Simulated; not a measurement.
The numbers below are computed, except where a source is named.
Cm I, 96 electrons, occupied as [Rn] 5f7 6d1 7s(up 1, down 1). Code: a radial shooting solver on a logarithmic mesh with Libxc functionals. Model: scalar-relativistic Kohn-Sham, BLYP, spin-polarised, spherical densities, point nucleus; open shells are filled with parallel spins first (spin-orbit coupling, left out, can overturn this in heavy ions). Some entries of the table are withheld. Estimate them.

| orbital | occ. | eigenvalue (eV) | <1/r> (bohr^-1) |
|---|---|---|---|
| 1s down | 1 | -128995.4 | 133.4 |
| 1s up | 1 | -128995.4 | 133.4 |
| 2s up | 1 | -24521.32 | 31.43 |
| 2s down | 1 | -24521.28 | 31.43 |
| 2p up | 3 | -20025.90 | 25.51 |
| 2p down | 3 | -20025.87 | 25.51 |
| 3s up | 1 | -6277.876 | 11.53 |
| 3s down | 1 | -6277.051 | 11.53 |
| 3p up | 3 | -5043.934 | 9.879 |
| 3p down | 3 | -5043.063 | 9.880 |
| 3d up | 5 | -4049.639 | 9.118 |
| 3d down | 5 | -4048.951 | 9.119 |
| 4s up | 1 | -1641.353 | 5.041 |
| 4s down | 1 | -1640.806 | 5.040 |
| 4p up | 3 | -1239.373 | 4.376 |
| 4p down | 3 | -1238.918 | 4.375 |
| 4d up | 5 | -861.3639 | 3.952 |
| 4d down | 5 | -860.8578 | 3.951 |
| 4f up | 7 | -469.6168 | 3.613 |
| 4f down | 7 | -468.8154 | 3.613 |
| 5s up | 1 | -374.6398 | 2.303 |
| 5s down | 1 | -372.0097 | 2.312 |
| 5p up | 3 | -248.0715 | 1.971 |
| 5p down | 3 | -244.6751 | 1.979 |
| 5d up | 5 | -121.9237 | 1.648 |
| 5d down | 5 | -117.8942 | 1.655 |
| 6s up | 1 | -57.0798 | 0.9899 |
| 6s down | 1 | -53.3206 | 0.9785 |
| 6p up | 3 | -26.6550 | 0.7743 |
| 6p down | 3 | -23.8292 | 0.7562 |
| 5f up | 7 | -7.8196 | 1.096 |
| 7s up | 1 | (1) | 0.3328 |
| 7s down | 1 | (2) | 0.3160 |
| 5f down | 0 | -3.8912 | 1.068 |
| 6d up | 1 | -2.2188 | 0.4256 |
| 6d down | 0 | -1.1951 | 0.3727 |

Answer. 
(1) 7s up eigenvalue (eV): -4.6105
(2) 7s down eigenvalue (eV): -3.9860

The run behind this needed 0.3 s of wall time on one thread (processor not recorded).
